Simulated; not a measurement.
All-electron atom: Lr76+ in [Ar] 3d9 (the NIST ground configuration).

Calculated with a radial shooting solver on a logarithmic mesh with Libxc functionals: scalar-relativistic Kohn-Sham, exchange-only LDA, spin-polarised, spherical densities, point nucleus; open shells are filled with parallel spins first (spin-orbit coupling, left out, can overturn this in heavy ions).

Energy parts (hartree):
part                   energy
total             -31560.4242
kinetic            40814.0915
electron-nucleus  -76033.8180
Hartree             3999.1076
exchange            -339.8053

Orbitals (lengths in bohr, moments of r in powers of bohr; r(90%) holds 90 % of the orbital's charge):
| orbital | occ. | eigenvalue (hartree) | <r^4> | <r^2> | r(90%) | <1/r> |
|---|---|---|---|---|---|---|
| 1s up | 1 | -5876.493 | 1.033e-07 | 0.0001856 | 0.0214 | 154.7 |
| 1s down | 1 | -5876.486 | 1.032e-07 | 0.0001856 | 0.0214 | 154.7 |
| 2s up | 1 | -1312.864 | 0.00001314 | 0.002719 | 0.0749 | 36.55 |
| 2s down | 1 | -1312.651 | 0.00001314 | 0.002718 | 0.0749 | 36.55 |
| 2p up | 3 | -1079.347 | 0.00001375 | 0.002619 | 0.0757 | 28.07 |
| 2p down | 3 | -1079.149 | 0.00001375 | 0.002618 | 0.0757 | 28.07 |
| 3s up | 1 | -480.7893 | 0.0004239 | 0.01683 | 0.178 | 13.58 |
| 3s down | 1 | -480.5059 | 0.0004243 | 0.01684 | 0.178 | 13.57 |
| 3p up | 3 | -416.2991 | 0.0005398 | 0.01873 | 0.190 | 11.26 |
| 3p down | 3 | -416.0330 | 0.0005404 | 0.01874 | 0.190 | 11.26 |
| 3d up | 5 | -373.7330 | 0.0004014 | 0.01544 | 0.177 | 10.29 |
| 3d down | 4 | -373.4121 | 0.0004021 | 0.01545 | 0.177 | 10.29 |

The highest occupied level is 3d down at -10161.1 eV. Spin moment in Bohr magnetons: 1. For comparison, the ionisation energy in NIST's Atomic Spectra Database is 10110 eV (theoretical). In exact Kohn-Sham theory the highest level is minus the ionisation energy, but local and semilocal functionals leave it too shallow, through self-interaction and a potential that decays too fast; potentials with the right tail come closer. The density falls to 0.001 e/bohr^3 at r = 0.45 bohr. Summed over all electrons, <r^2> = 0.3066 bohr^2, which gives a Langevin (diamagnetic) susceptibility term of -0.243 x 10^-6 cm^3/mol.

The run behind this took 0.16 s on one thread (processor not recorded).
